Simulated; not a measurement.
Values are calculated unless marked as measured or tabulated.
Effect of the nuclear size on the actinium ion Ac42+, [Kr] 4d10 4f1. Code: a radial shooting solver on a logarithmic mesh with Libxc functionals. Model: Dirac Kohn-Sham, relativistic LDA (MacDonald-Vosko exchange, VWN5 correlation), spin-unpolarised, spherical densities, finite nucleus; open shells are shared between the two j in proportion to 2j + 1; Fermi nuclear charge, rms radius 5.6697 fm. The rms radius is varied about that value; shifts are against it.

| rms radius (fm) | total energy shift (eV) | density at nucleus (e/bohr^3) | 1s1/2 shift (meV) | 2s1/2 shift (meV) | 4s1/2 shift (meV) | 4p1/2 shift (meV) | 4f7/2 shift (meV) | 5s1/2 (empty) shift (meV) | 5p1/2 (empty) shift (meV) |
|---|---|---|---|---|---|---|---|---|---|
| 4.7002 | -83.0 | 5.249e+06 | -32300 | -5260 | -383 | -23.3 | 10.7 | -151 | -10.1 |
| 5.4259 | -21.6 | 4.87e+06 | -8380 | -1370 | -99.4 | -6.08 | 2.77 | -39.3 | -2.62 |
| 5.6697 | 0 | 4.759e+06 | 0.000 | 0.000 | 0.000 | 0.000 | 0.000 | 0.000 | 0.000 |
| 6.1006 | 39.2 | 4.58e+06 | 15200 | 2490 | 181 | 11.1 | -5.04 | 71.5 | 4.78 |
| 6.3557 | 63.1 | 4.482e+06 | 24500 | 4000 | 291 | 17.8 | -8.10 | 115 | 7.70 |

Slopes of the eigenvalues against <r^2> in GHz/fm^2, as finite differences over the two radii next to the reference (eigenvalue slopes, not the field-shift constants of lines): 1s1/2 735000, 2s1/2 120000, 4s1/2 8710, 4p1/2 534, 4f7/2 -243, 5s1/2 (empty) 3450, 5p1/2 (empty) 230.

Run times: 5 timed runs behind this took 0.12 s of wall time each, on one thread (processor not recorded).
